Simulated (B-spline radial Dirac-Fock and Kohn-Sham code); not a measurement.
**No²⁺: non-radiative channels of the 4d3/2 vacancy**

System: No²⁺, 1s2 2s2 2p6 3s2 3p6 3d10 4s2 4p6 4d10 4f14 5s2 5p6 5d10 5f14 6s2 6p6.

Calculated with a B-spline atomic structure program, using a relativistic independent-particle model: LDA orbitals of the hole state, radiative multipoles to third order, Auger rates from the Coulomb interaction with a continuum orbital, Dirac-Fock energies. Kinetic energies are configuration averages from the vacuum level; the two-hole energies are estimated from single-hole states.

```tsv
transition	kinetic energy (eV)	width (meV)	share (%)
N4-N6O2	52.15	796	12.5
N4-N7O2	72.05	85.8	1.3
N4-N6O3	163.0	885	13.9
N4-N6O4	294.3	890	14.0
N4-N6O5	310.8	919	14.4
N4-N7O4	314.2	932	14.6
N4-N6P1	399.0	170	2.7
N4-N6P2	428.4	132	2.1
N4-N6P3	447.3	114	1.8
N4-N6O6	459.1	95.8	1.5
N4-N6O7	461.2	91.8	1.4
N4-O3O4	644.9	125	2.0
N4-O4O4	775.2	84.6	1.3
N4-O4O5	791.1	163	2.6
N4-O4O6	939.2	91.8	1.4
N4-O4O7	939.9	125	2.0
```

Coster-Kronig rates are the weakest part of this model and often come out 1.5 to 2.5 times too large. The listed channels hold 89 % of the non-radiative rate. Summed by principal shells, of 6.37 eV in all: NNO 77.6 %, NOO 14.3 %, NNP 7.2 %, NOP 0.9 %.
